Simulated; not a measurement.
A geometry optimisation was started from the structure below. GeCl2(OH)2, start shape: tetrahedral.

```xyz
7

Ge     0.1044     0.0000     0.3814
Cl     0.1044     0.0000     2.5152
Cl     2.1161     0.0000    -0.3298
O     -0.7384     1.4597    -0.2145
H     -0.4241     1.7944    -1.0689
O     -0.7384    -1.4597    -0.2145
H     -0.4241    -1.7944    -1.0689
```
Charge 0, spin multiplicity 1.

Task: Describe the outcome of relaxing it with PBE0/def2-TZVP, restricted.

Result: After 32 energy evaluations the energy has fallen by 13.35 kJ/mol and the intended bonds are there, in a shape that is tetrahedral. The end point (C2v): first-order saddle, 98i cm⁻¹. The lowest imaginary mode moves mainly H5, H7. The symmetry of the start probably held the run here.
Pushed off the saddle, the structure relaxes by a further 0.36 kJ/mol and now the bonds are those of the previous point, in a shape that is tetrahedral (now against before: another conformation, Cl–Ge–O–H torsions 32/87° against 60°). The end point (C2): minimum.

Final distances Ge1–Cl2 2.134 Å, Ge1–Cl3 2.134 Å, Ge1–O4 1.742 Å, Ge1–O6 1.742 Å; angles at Ge1 105, 108, 110, 110, 112, 112°.

Bonds are judged by distance (1.2 times the sum of covalent radii, 1.32 for bridging hydrogen, 1.5 where pieces are held stiffly; atoms across a flat four-ring of two O, N, S or halogen bridges, and doubly bridged s-block atoms, are not joined).
